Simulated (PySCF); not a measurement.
Basis-set dependence of population analyses: trimethyl phosphate

Trimethyl phosphate, C₃H₉O₄P.
Cartesian coordinates in Å at the PBE0-D3(BJ)/def2-SVP level; atoms count from 1:
```
atom  x, y, z in Å
C1     2.3130   -1.1520    0.0240
O2     0.9664   -1.0538   -0.4104
P3     0.0021    0.0260    0.2720
O4     0.1138    0.1582    1.7405
O5    -1.4316   -0.4001   -0.2967
C6    -2.1332   -1.4711    0.3121
O7     0.3145    1.3438   -0.5783
C8    -0.2037    2.5908   -0.1455
H9     2.9276   -0.3697   -0.4486
H10    2.3776   -1.0561    1.1187
H11    2.6857   -2.1381   -0.2831
H12   -1.7385   -2.4378   -0.0385
H13   -3.1865   -1.3825    0.0163
H14   -2.0524   -1.4187    1.4090
H15   -0.1502    2.6770    0.9507
H16    0.4067    3.3783   -0.6065
H17   -1.2495    2.7058   -0.4713
```

PBE0 throughout (PySCF), one geometry, spherical d and f functions. Isolated species at its PBE0-D3(BJ)/def2-SVP geometry (one conformer only). Atoms taken as equivalent share a column and are averaged.

Mulliken charges (e):

```tsv
basis	functions	C1/C6/C8	O2/O5/O7	P3	O4	H9 (×9)
pcSseg-0	94	-0.325	-0.827	+2.053	-0.802	+0.245
cc-pVDZ	161	+0.059	-0.391	+0.940	-0.487	+0.060
def2-SVP	161	+0.115	-0.482	+1.079	-0.518	+0.060
aug-cc-pVDZ	269	+0.752	-0.764	+2.406	-0.821	-0.172
def2-TZVP	308	-0.230	-0.305	+0.861	-0.528	+0.141
```

IAO charges (e):

```tsv
basis	functions	C1/C6/C8	O2/O5/O7	P3	O4	H9 (×9)
pcSseg-0	94	-0.228	-0.570	+1.817	-0.841	+0.157
cc-pVDZ	161	-0.206	-0.600	+1.956	-0.885	+0.150
def2-SVP	161	-0.198	-0.602	+1.971	-0.894	+0.147
aug-cc-pVDZ	269	-0.215	-0.609	+1.983	-0.909	+0.155
def2-TZVP	308	-0.214	-0.623	+2.046	-0.929	+0.155
```

Some averages cover members that differ in this geometry, most widely: H9 (×9), Mulliken in aug-cc-pVDZ -0.286 to -0.100 e.

**Question.** Which scheme is steadiest as the basis changes?

**Answer.** Largest range over the bases for any column: IAO 0.23 e, Mulliken 1.55 e. IAO charges move least and Mulliken charges most, counted in e.

**Question.** How much do the charges still move between the two largest bases, aug-cc-pVDZ and def2-TZVP?

**Answer.** At most, over all atoms: Mulliken 1.546 e, IAO 0.063 e.

**Question.** What do the same runs give for the total energy, the frontier levels and the dipole moment?

**Answer.** 
```tsv
basis	energy (Eh)	HOMO (eV)	LUMO (eV)	μ (D)
pcSseg-0	-759.9830	-8.43	1.48	0.13
cc-pVDZ	-761.4589	-8.05	1.79	0.85
def2-SVP	-761.0315	-8.19	1.78	0.78
aug-cc-pVDZ	-761.5060	-8.40	-0.06	1.08
def2-TZVP	-761.6807	-8.39	1.15	1.07
```

The dipole is fixed by the density alone, so its range of 0.95 D shows that the density itself changes with the basis, not only its division among atoms.

Wall time of the runs with 17 atoms in the input: PBE0/pcSseg-0 NMR shielding, 11 s; PBE0/def2-SVP NMR shielding, 23 s; PBE0/cc-pVDZ NMR shielding, 26 s; PBE0/aug-cc-pVDZ NMR shielding, 66 s; PBE0/def2-TZVP NMR shielding, 88 s. They ran on one thread of Arm Neoverse V1. This isn't a like-for-like benchmark. The hosts were shared with other jobs, which can slow a run.
